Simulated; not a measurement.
Geometry optimisation, DFT PBE-D3(BJ), scalar-relativistic, plane waves, PAW.

Input:

```yaml
accuracy: low
crystal:
  lattice:
    - [8.480926, 0.0, 0.0]
    - [0.0, 8.480926, 0.0]
    - [0.0, 0.0, 8.480926]
  atoms:
    - { symbol: O, position: [0.972838, 0.4502154, 0.6301597] }
    - { symbol: C, position: [0.9489453, 0.4161831, 0.4924342] }
    - { symbol: H, position: [0.8873446, 0.4967288, 0.4108501] }
    - { symbol: H, position: [0.9875347, 0.3028609, 0.4413742] }
    - { symbol: O, position: [0.4853775, 0.6153991, 0.4587314] }
    - { symbol: C, position: [0.5200902, 0.6671809, 0.329074] }
    - { symbol: H, position: [0.6369504, 0.7187271, 0.3040759] }
    - { symbol: H, position: [0.4366621, 0.6655061, 0.2291983] }
    - { symbol: O, position: [1.0012986, 0.0948126, 0.9332557] }
    - { symbol: C, position: [0.9184746, 0.0548728, 0.8226106] }
    - { symbol: H, position: [0.9031579, 0.1294692, 0.7170691] }
    - { symbol: H, position: [0.854023, -0.0581898, 0.8215889] }
    - { symbol: O, position: [0.4359501, 0.9063882, 0.6437328] }
    - { symbol: C, position: [0.4153879, 0.9566374, 0.5105053] }
    - { symbol: H, position: [0.4082278, 1.084029, 0.4848475] }
    - { symbol: H, position: [0.4027443, 0.8776411, 0.4078508] }
    - { symbol: O, position: [0.0471749, 0.6477655, 0.9344373] }
    - { symbol: C, position: [0.1292142, 0.6140483, 0.8211674] }
    - { symbol: H, position: [0.1837555, 0.7049185, 0.7456289] }
    - { symbol: H, position: [0.1536853, 0.4907048, 0.7876149] }
    - { symbol: O, position: [0.1511668, 0.1759007, 0.6164422] }
    - { symbol: C, position: [0.1693112, 0.1404706, 0.4781929] }
    - { symbol: H, position: [0.1757605, 0.2300399, 0.3839913] }
    - { symbol: H, position: [0.1803368, 0.0167783, 0.4392459] }
    - { symbol: O, position: [0.838349, 0.0693778, 0.1606152] }
    - { symbol: C, position: [0.7646484, 0.1928226, 0.1554229] }
    - { symbol: H, position: [0.6415562, 0.1983092, 0.1135131] }
    - { symbol: H, position: [0.816759, 0.3062263, 0.192332] }
    - { symbol: O, position: [0.6119887, 0.3225652, 0.5292645] }
    - { symbol: C, position: [0.6294137, 0.392366, 0.6538501] }
    - { symbol: H, position: [0.6944543, 0.3403821, 0.7538782] }
    - { symbol: H, position: [0.5811551, 0.5115753, 0.6738113] }
    - { symbol: O, position: [0.3677547, 0.1827847, 0.1237289] }
    - { symbol: C, position: [0.3758925, 0.3231369, 0.1542644] }
    - { symbol: H, position: [0.4859364, 0.3786874, 0.1960099] }
    - { symbol: H, position: [0.2736861, 0.4027602, 0.1419279] }
    - { symbol: O, position: [0.6553137, 0.9141195, -0.0262059] }
    - { symbol: C, position: [0.5752586, 0.7996636, 0.0082672] }
    - { symbol: H, position: [0.6141855, 0.7117865, 0.0960199] }
    - { symbol: H, position: [0.4592303, 0.7773076, -0.0462841] }
basis:
  ecutwfc: 420.0
kpoints:
  mp_grid: { grid: [1, 1, 1] }
hamiltonian:
  xc: pbe
  dispersion: d3bj
scf:
  occupations: { method: fermi_dirac, width: 0.02 }
  lower_state_search: "off"
relax:
  f_tol: 0.3
  max_steps: 15
  adjacent_minimum: "off"
```

Run as:

```bash
$ dft run input.yaml --threads 1 --pin off --max-ram 3072MiB --backend cpu --events-out ev --progress --plain --runs-dir out
```

Task: Where does it end, and by what steps?

Result: It did not converge within its limit. Limits of this set-up: coarse k mesh, low accuracy level. After 14 steps the energy has fallen by 2.543 eV; O1 moved furthest, 1.59 Å.

| step | energy less start (eV) | largest force component (eV/Å) | accepted |
| --- | --- | --- | --- |
| 0 | 0.0000 | 1.408 | yes |
| 1 | -0.6218 | 0.792 | yes |
| 2 | -0.9910 | 1.437 | yes |
| 3 | -1.3499 | 1.173 | yes |
| 4 | -1.5853 | 0.791 | yes |
| 5 | -1.7868 | 0.932 | yes |
| 6 | -1.9523 | 0.847 | yes |
| 7 | -2.0972 | 0.314 | yes |
| 8 | -1.8748 | 1.650 | no |
| 9 | -2.1856 | 0.366 | yes |
| 10 | -2.2482 | 0.522 | yes |
| 11 | -2.2510 | 1.176 | yes |
| 12 | -2.4038 | 0.673 | yes |
| 13 | -2.4831 | 0.477 | yes |
| 14 | -2.5432 | 0.571 | yes |

```xyz
40
Lattice="8.4809 0.0000 0.0000 0.0000 8.4809 0.0000 0.0000 0.0000 8.4809" Properties=species:S:1:pos:R:3
O 7.462 5.199 5.301
C 7.680 4.873 4.157
H 7.901 5.627 3.362
H 7.643 3.809 3.828
O 3.483 4.707 3.603
C 3.877 5.304 2.623
H 4.931 5.673 2.539
H 3.201 5.538 1.765
O 8.413 1.503 8.133
C 8.089 0.732 7.248
H 7.512 1.069 6.356
H 8.315 -0.362 7.298
O 3.610 7.462 5.223
C 3.878 8.081 4.207
H 4.256 9.121 4.219
H 3.730 7.625 3.195
O 1.778 5.015 8.283
C 1.630 4.817 7.086
H 1.689 5.641 6.339
H 1.456 3.798 6.646
O 1.087 1.792 4.952
C 1.068 1.356 3.819
H 0.863 2.016 2.949
H 1.287 0.295 3.579
O 7.225 0.256 2.830
C 6.753 1.094 2.085
H 5.878 0.879 1.438
H 7.177 2.122 1.996
O 5.692 2.434 4.805
C 5.401 3.047 5.814
H 5.691 2.672 6.824
H 4.820 3.999 5.765
O 3.211 1.073 1.511
C 3.035 2.170 1.007
H 3.874 2.903 0.900
H 2.039 2.511 0.644
O 5.451 8.174 -0.588
C 4.784 7.165 -0.514
H 5.259 6.182 -0.251
H 3.679 7.174 -0.653
```

Run time: 34 s on 1 thread of Intel(R) Xeon(R) 6975P-C (Granite Rapids), with other jobs on the host, peak memory 0.6 GiB.
